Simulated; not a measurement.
The same group exchange along the group B, Ga, In.

Calculated with an electronic-structure code (gas phase, PBE0-D4/def2-TZVP geometries, no zero-point term in ΔE). CBS: MP2 limit from def2 TZ/QZ plus the TZ coupled-cluster correction, frozen cores. This one scheme is used for every species. Functionals use def2-TZVPP. Elements past krypton have def2 core potentials. For Ga, In outer-core shells are correlated without core-valence functions, which leaves a few kJ/mol of doubt a bond. Scalar relativity is left out up to krypton. One conformer a species, not always the lowest. Close contacts that the SMILES don't draw, and that count in the energies: Ga···O 2.21 Å in `OC[CH2][GaH2]`; In···O 2.48 Å in `OC[CH2][InH2]`.

| reaction | CCSD(T)/CBS(def2) (kJ/mol) |
| --- | --- |
| `BN` + ethanol → `BCCO` + NH₃ | 144 |
| `[NH2][GaH2]` + ethanol → `OC[CH2][GaH2]` + NH₃ | 41 |
| `[NH2][InH2]` + ethanol → `OC[CH2][InH2]` + NH₃ | ? |

Question: Fill in the missing values. (Estimate.)

Answer: The calculation gave: `[NH2][InH2]` + ethanol → `OC[CH2][InH2]` + NH₃: +19.4 kJ/mol.

Largest T1 diagnostic: 0.016, for `[NH2][InH2]`.

Wall-clock times of runs on species here: PBE0-D4/def2-TZVP vibrational analysis (8 runs), 7.5 s to 2.3 min each. They ran on 2 to 4 threads of various AMD EPYC, Arm Neoverse and Intel Xeon processors (where recorded). Some shared hosts; development build.
